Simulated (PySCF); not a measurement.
Cu(acnac)(AsMe3), C8H17AsCuNO (singlet state).
Bonds: Cu1–O2, Cu1–N8, Cu1–As17, O2–C3, C3–C4, C3–C5, C5–C6, C6–C7, C6–N8, As17–C18, As17–C19, As17–C20. Hydrogens: H9, H10, H11 on C4; H12 on C5; H13, H14, H15 on C7; H16 on N8; H21, H22, H23 on C18; H24, H25, H26 on C19; H27, H28, H29 on C20.

The closed-shell ground state was solved at several levels (PySCF, density fitting, gas phase). Isolated species at its PBE0-D3(BJ)/def2-SVP geometry, gas phase. Relativistic effects, spin–orbit coupling among them, are left out although an element past zinc is present.

```tsv
level	basis functions	total energy (Eh)	HOMO (eV)	LUMO (eV)	gap (eV)	dipole (D)
CAM-B3LYP/def2-SVPD	411	-4320.7199	-6.69	0.70	7.39	2.57
B3LYP/pcSseg-1 (pcSseg-2 on Cu)	369	-4321.4066	-4.97	-0.34	4.63	2.68
PBE0/pcSseg-1 (pcSseg-2 on Cu)	369	-4320.2468	-5.21	-0.13	5.08	2.75
```

Task: What might PBE/pcSseg-1 (pcSseg-2 on Cu) (369 basis functions) give for the same quantities?

Result: Total energy -4320.1637 Eh, HOMO -3.76 eV, LUMO -1.06 eV, gap 2.70 eV, dipole 2.63 D.

Task: Over all these levels, which gives the widest orbital gap and which the narrowest?

Result: CAM-B3LYP/def2-SVPD (range-separated hybrid) has the widest, 7.39 eV, and PBE/pcSseg-1 (pcSseg-2 on Cu) (GGA) the narrowest, 2.70 eV. Functional and basis both differ between the two, so the spread mixes both effects.

Task: In the pcSseg-1 (pcSseg-2 on Cu) basis, how does the gap go with the fixed share of exact exchange?

Result: PBE (0 %) 2.70 eV; B3LYP (20 %) 4.63 eV; PBE0 (25 %) 5.08 eV. Each rise in the share widens the gap here.

Task: How far do the dipole and the HOMO energy spread over the levels?

Result: The dipole runs from 2.57 to 2.75 D (mean 2.66 D) and the HOMO from -6.69 to -3.76 eV.

Wall time of the runs with 29 atoms in the input: B3LYP/pcSseg-1 Cu:pcSseg-2 NMR shielding, 80 s; PBE0/pcSseg-1 Cu:pcSseg-2 NMR shielding, 1.8 min; PBE/pcSseg-1 Cu:pcSseg-2 NMR shielding, 1.9 min; TDDFT CAM-B3LYP/def2-SVPD, 3.8 min. They ran on 2 threads of Intel Xeon 6975P-C. This isn't a like-for-like benchmark. The hosts were shared with other jobs, which can slow a run.
